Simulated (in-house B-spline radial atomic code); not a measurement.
Configurations of No IV (No3+), with energies counted from [Rn] (5f5/2)6 (5f7/2)7. Method: Dirac-Hartree-Fock, average of each configuration as written, Fermi nucleus of rms radius 5.89892 fm. Calculated with an all-electron radial atomic-structure program (B-spline basis). Energies include first-order Breit, QED and recoil terms.

Occupations are held fixed; configurations that lie above the ionisation limit could autoionise.

```
                                                 configuration  E - E(ref) (eV)  highest orbital  its <r> (bohr)
                                        [Rn] (5f5/2)5 (5f7/2)8           2.2605            5f7/2            1.01
                               [Rn] (5f5/2)4 (5f7/2)8 (6g7/2)1           39.079            6g7/2           10.94
                      [Xe] 4f14 (5d3/2)3 (5d5/2)6 5f14 6s2 6p6           163.12            5f7/2          0.9957
[Xe] 4f14 (5d3/2)4 (5d5/2)5 (5f5/2)5 (5f7/2)8 6s2 6p6 (8p1/2)1           178.18            8p1/2           6.057
    [Xe] (4f5/2)5 (4f7/2)8 5d10 (5f5/2)6 (5f7/2)7 6s2 6p6 10s1           677.66           10s1/2           12.58
```

(1) Order these further configurations by energy, lowest first.
A. [Xe] 4f14 5d10 (5f5/2)6 (5f7/2)7 6s2 (6p1/2)2 (6p3/2)3 7s1
B. [Rn] (5f5/2)4 (5f7/2)8 (10g7/2)1
C. [Xe] 4f14 5d10 (5f5/2)6 (5f7/2)7 6s2 (6p1/2)1 (6p3/2)4 (7d5/2)1
D. [Xe] (4f5/2)5 (4f7/2)8 5d10 (5f5/2)6 (5f7/2)7 6s2 6p6 (10g9/2)1
E. [Xe] (4f5/2)5 (4f7/2)8 5d10 (5f5/2)6 (5f7/2)7 6s2 6p6 (7p1/2)1

Answers

(1) A (26.575 eV), B (42.96 eV), C (60.53 eV), E (660.12 eV), D (682 eV).

Timing: 11 timed runs behind this needed 1.5 to 6 s of wall time each (median 1.7 s), on one thread (processor not recorded).
